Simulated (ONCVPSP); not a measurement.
An all-electron radial function and its pseudo partner (Fr)

Columns: radius, all-electron u(r) and pseudo u(r) of the 6s shell (level -28.87 eV) of francium in the configuration [Xe] 4f14 5d10 6s2 6p6 6d0.5 7s0.5; PBEsol, scalar-relativistic, ONCV scheme, ONCVPSP 4.0.1.

| r (bohr) | all-electron | pseudo |
| --- | --- | --- |
| 0.200 | 0.1254 | 0.0222 |
| 0.400 | -0.0227 | 0.0845 |
| 0.600 | -0.4856 | 0.2069 |
| 0.800 | -0.2009 | 0.3797 |
| 1.000 | 0.2960 | 0.5689 |
| 1.200 | 0.6694 | 0.7317 |
| 1.400 | 0.8574 | 0.8350 |
| 1.600 | 0.9005 | 0.8658 |
| 1.800 | 0.8540 | 0.8313 |
| 2.000 | 0.7616 | 0.7516 |
| 2.200 | 0.6523 | 0.6492 |
| 2.400 | 0.5432 | 0.5426 |
| 2.600 | 0.4432 | 0.4432 |
| 2.800 | 0.3562 | 0.3561 |
| 3.000 | 0.2828 | 0.2828 |
| 3.200 | 0.2225 | 0.2225 |
| 3.400 | 0.1738 | 0.1738 |
| 3.600 | 0.1350 | 0.1349 |
| 3.800 | 0.1043 | 0.1043 |
| 4.000 | 0.0803 | 0.0803 |
| 4.200 | 0.0616 | 0.0616 |
| 4.400 | 0.0472 | 0.0472 |
| 4.600 | 0.0361 | 0.0360 |
| 4.800 | 0.0275 | 0.0275 |
| 5.000 | 0.0209 | 0.0209 |
| 5.200 | 0.0159 | 0.0159 |

Q: How many radial nodes do the two functions have?

A: The all-electron 6s function has n − l − 1 = 5 (the table is too coarse to show those close to the nucleus); the pseudo-wave has 0, since the states of the same l below it are removed with the core.

Q: At about which radius was the pseudo-wave matched?

A: 2.75 bohr, where the columns begin to agree (steps of 0.20 bohr).

Q: Where does each function peak?

A: Outermost all-electron maximum near 1.60 bohr, pseudo maximum near 1.60 bohr (to the table’s step).

Q: Is the pseudo-wave norm-conserving?

A: Yes: the ONCV scheme keeps the norm inside the radius equal to the all-electron one, which fixes the energy derivative of the logarithmic derivative at the level.

Timing: the ONCVPSP run behind this took 7.9 s (wall time) on one thread (processor not recorded).
